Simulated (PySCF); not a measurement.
**Functional benchmark on one molecule**

Molecule: SMILES [O-][N+](=O)C1=CC=CS1, C4H3NO2S.

Structure with atom numbers: `[O:1]=[N+:2]([O-:3])[c:4]1[cH:5][cH:6][cH:7][s:8]1` (H(Xn): hydrogen on atom n).

Geometry PBE0-D3(BJ)/def2-SVP throughout; GIAO in PySCF 2.14.0 with density-fitted response routines, gas phase, one conformer, non-relativistic; equivalent atoms averaged; basis pcSseg-1.

Reference values (estimated from measurements, as parent shift plus tabulated substituent increments; solution, not stated per compound (mostly CDCl3 or CCl4); Pretsch, Buehlmann, Badertscher, Structure Determination of Organic Compounds, 4th ed. (2009)): δ(H(C5)) = 7.78 ppm, δ(H(C6)) = 6.93 ppm, δ(H(C7)) = 7.50 ppm. Computed shifts are taken against TMS, calculated as an isolated molecule at each level.

Task: How do the functionals LDA, BP86, KT2, mPW1PW91, B97-2, BHandHLYP perform against the reference? Times are CPU seconds on 1 thread of an Arm Neoverse V2, shared host; the GGAs took longer than the global hybrids here, which isn't the general rule, and the cause wasn't traced.

Result: 
```
functional           kind  H(C5)  H(C6)  H(C7)  mean abs. error H  core-s
       LDA            LDA   7.80   7.07   7.15               0.17      17
      BP86            GGA   7.74   7.00   7.10               0.17      20
       KT2            GGA   7.65   6.92   7.01               0.21      20
  mPW1PW91  global hybrid   7.97   7.08   7.31               0.18      14
     B97-2  global hybrid   7.92   7.04   7.26               0.16      13
 BHandHLYP  global hybrid   8.13   7.04   7.42               0.18      13
```

For ¹H the closest is B97-2 (0.16 ppm, with LDA, BP86, mPW1PW91, BHandHLYP practically level) and the furthest KT2 (0.21 ppm). One molecule is a small sample, and vibrational and solvent effects are absent from the calculation.
